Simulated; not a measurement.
Charge is removed step by step from the 6d3/2 level of Cm, starting from [Rn] 5f7 6d(3/2: 1, 5/2: 0) 7s2. All-electron calculation, Dirac Kohn-Sham, PBEsol, spin-unpolarised, spherical densities, finite nucleus; open shells fill j = l - 1/2 first; Fermi nuclear charge, rms radius 5.8153 fm. Program: a radial shooting solver on a logarithmic mesh with Libxc functionals.

removed (e),E - E(0) (eV),eigenvalue (eV),E minus straight line (eV)
0,0.000,-2.271,0.000
0.125,0.331,-3.035,-0.366
0.25,0.760,-3.830,-0.634
0.375,1.290,-4.656,-0.801
0.5,1.925,-5.509,-0.864
0.625,2.668,-6.387,-0.817
0.75,3.523,-7.290,-0.660
0.875,4.492,-8.214,-0.388
1,5.577,-9.159,0.000

Removing the whole electron costs 5.577 eV by Delta-SCF, against 2.271 eV from minus the eigenvalue at the starting occupation. Slater's transition state (half an electron removed) gives 5.509 eV. Integrating minus the eigenvalue over the occupation (Janak's theorem) gives 5.577 eV. The mean slope of the eigenvalue, de/dn, is 6.89 eV per electron. Ionisation energy of Cm in the NIST Atomic Spectra Database: 5.992 eV (measured).

Beside tabulated values, note that spin-unpolarised runs miss the spin-polarisation part of the exchange energy of open shells.

Time and hardware: 9 timed runs behind this took 0.18 to 0.19 s of wall time each (median 0.18 s), on one thread (processor not recorded).
